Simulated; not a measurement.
The numbers below are computed, except where a source is named.
Species: Ac. Configuration: [Rn] 6d1 7s2 (the NIST ground configuration).

Code: a radial shooting solver on a logarithmic mesh with Libxc functionals. Model: scalar-relativistic Kohn-Sham, LDA (Slater exchange, Perdew-Wang correlation), spin-polarised, spherical densities, finite nucleus; open shells are filled with parallel spins first (spin-orbit coupling, left out, can overturn this in heavy ions); Fermi nuclear charge, rms radius 5.6697 fm; hard spherical wall at 3.5 bohr.

Energy parts (hartree):
| part | energy |
|---|---|
| total | -25675.4908 |
| kinetic | 29778.8054 |
| electron-nucleus | -64719.6605 |
| Hartree | 9698.2268 |
| exchange-correlation | -432.8625 |

Orbitals (lengths in bohr, moments of r in powers of bohr; <r^-3> diverges for s and p1/2):
| orbital | occ. | eigenvalue (hartree) | <r^2> | <1/r> | <r^-3> | <r^4> |
|---|---|---|---|---|---|---|
| 1s up | 1 | -3928.055 | 0.0002876 | 115.6 | - | 2.339e-07 |
| 1s down | 1 | -3928.055 | 0.0002876 | 115.6 | - | 2.339e-07 |
| 2s up | 1 | -724.6626 | 0.004316 | 27.23 | - | 0.00003254 |
| 2s down | 1 | -724.6615 | 0.004316 | 27.23 | - | 0.00003254 |
| 2p up | 3 | -609.0679 | 0.003793 | 23.15 | 41270 | 0.00002867 |
| 2p down | 3 | -609.0669 | 0.003793 | 23.15 | 41270 | 0.00002867 |
| 3s up | 1 | -180.1315 | 0.02765 | 10.06 | - | 0.001152 |
| 3s down | 1 | -180.1308 | 0.02765 | 10.06 | - | 0.001152 |
| 3p up | 3 | -147.7430 | 0.02928 | 8.905 | 9878 | 0.001341 |
| 3p down | 3 | -147.7423 | 0.02928 | 8.905 | 9878 | 0.001341 |
| 3d up | 5 | -118.0526 | 0.02432 | 8.295 | 1131 | 0.001032 |
| 3d down | 5 | -118.0517 | 0.02432 | 8.295 | 1131 | 0.001032 |
| 4s up | 1 | -44.15488 | 0.1289 | 4.379 | - | 0.02383 |
| 4s down | 1 | -44.15375 | 0.1289 | 4.379 | - | 0.02383 |
| 4p up | 3 | -33.55450 | 0.1495 | 3.882 | 2549 | 0.03266 |
| 4p down | 3 | -33.55335 | 0.1495 | 3.882 | 2549 | 0.03266 |
| 4d up | 5 | -22.36189 | 0.1642 | 3.505 | 263.7 | 0.04174 |
| 4d down | 5 | -22.36056 | 0.1642 | 3.505 | 263.7 | 0.04173 |
| 4f up | 7 | -10.31077 | 0.1691 | 3.152 | 57.65 | 0.05211 |
| 4f down | 7 | -10.30935 | 0.1691 | 3.152 | 57.65 | 0.05210 |
| 5s up | 1 | -8.92507 | 0.5716 | 1.943 | - | 0.4608 |
| 5s down | 1 | -8.92145 | 0.5716 | 1.943 | - | 0.4608 |
| 5p up | 3 | -5.72352 | 0.7315 | 1.677 | 571.2 | 0.7716 |
| 5p down | 3 | -5.71994 | 0.7314 | 1.676 | 571.1 | 0.7713 |
| 5d up | 5 | -2.25778 | 1.074 | 1.360 | 45.83 | 1.786 |
| 5d down | 5 | -2.25378 | 1.073 | 1.360 | 45.86 | 1.778 |
| 6s up | 1 | -0.91912 | 2.881 | 0.8037 | - | 11.31 |
| 6s down | 1 | -0.90568 | 2.867 | 0.8064 | - | 11.21 |
| 6p up | 3 | -0.17561 | 3.802 | 0.6753 | 93.82 | 18.68 |
| 6p down | 3 | -0.15717 | 3.789 | 0.6774 | 94.76 | 18.58 |
| 6d up | 1 | 0.69486 | 4.873 | 0.5921 | 9.224 | 29.10 |
| 6d down | 0 | 0.71653 | 4.870 | 0.5925 | 9.241 | 29.08 |
| 7s up | 1 | 1.14675 | 5.389 | 0.6323 | - | 37.35 |
| 7s down | 1 | 1.16394 | 5.400 | 0.6307 | - | 37.44 |
| 7p up | 0 | 1.81025 | 5.255 | 0.6640 | 123.8 | 37.38 |
| 7p down | 0 | 1.82516 | 5.265 | 0.6631 | 123.5 | 37.48 |
| 7d up | 0 | 2.86837 | 5.005 | 0.7056 | 17.62 | 35.82 |
| 7d down | 0 | 2.88267 | 5.007 | 0.7059 | 17.65 | 35.84 |

The highest occupied level is 7s down at 31.672 eV. The configuration is held as typed, so some empty levels lie below it. The spin density at the nucleus is -5.177 e/bohr^3 (1s -0.095, 2s -0.435, 3s -0.036, 4s 0.228, 5s -0.246, 6s -8.579, 7s 3.987). The electron density at the nucleus is 5.288e+06 e/bohr^3 (large components only). Summed over all electrons, <r^2> = 66.12 bohr^2, which gives a Langevin (diamagnetic) susceptibility term of -52.4 x 10^-6 cm^3/mol. Spin moment in Bohr magnetons: 1. The pressure on the wall is 803 GPa.

The calculation behind this took 0.34 s on one thread (processor not recorded).
